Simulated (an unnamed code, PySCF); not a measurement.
Ga2(mu-H)2(H)4 (Ga2H6), SMILES [GaH3].[GaH3] (of the two monomers; the molecule is their bridged dimer), neutral, multiplicity 1. Atoms are numbered in the order given.

```xyz
8

Ga     1.2689    -0.2217    -0.0191
Ga    -1.2689     0.2217    -0.0191
H     -0.2024    -1.1585    -0.0188
H      1.9095    -0.3339     1.3856
H      1.9086    -0.3344    -1.4241
H      0.2024     1.1585    -0.0188
H     -1.9095     0.3339     1.3856
H     -1.9086     0.3344    -1.4241
```
Charge 0, spin multiplicity 1.

The structure is a stationary point at r2SCAN-D4/def2-TZVP. The isomer is the one that the SMILES or the coordinates give; other isomers of the formula were not compared.

Two levels are set side by side: PBE-D3(BJ)/def2-TZVP (unnamed code) and r2SCAN-D4/def2-TZVP (unnamed code). Each level has its own optimised geometry; the coordinates shown are those of the second. Frequencies come from the Hessian of PySCF at each geometry. Differences are taken from unrounded values.

```
quantity                            r2SCAN-D4  PBE-D3(BJ)  PBE-D3(BJ) minus r2SCAN-D4
----------------------------------  ---------  ----------  --------------------------
mean bond length (Å)                    1.749       1.767                       0.018
bond Ga1–Ga2 (Å)                        2.576       2.606                       0.030
bond Ga1–H3 (Å)                         1.744       1.763                       0.019
bond Ga1–H4 (Å)                         1.548       1.562                       0.014
bond Ga1–H5 (Å)                         1.548       1.562                       0.014
bond Ga1–H6 (Å)                         1.744       1.763                       0.019
bond Ga2–H3 (Å)                         1.744       1.763                       0.019
bond Ga2–H6 (Å)                         1.744       1.763                       0.019
bond Ga2–H7 (Å)                         1.548       1.562                       0.014
bond Ga2–H8 (Å)                         1.548       1.562                       0.014
highest harmonic wavenumber (cm⁻¹)       2043        1981                         -62
mean harmonic wavenumber (cm⁻¹)          1058        1018                         -40
zero-point energy (kcal/mol)            27.22       26.20                       -1.02
```
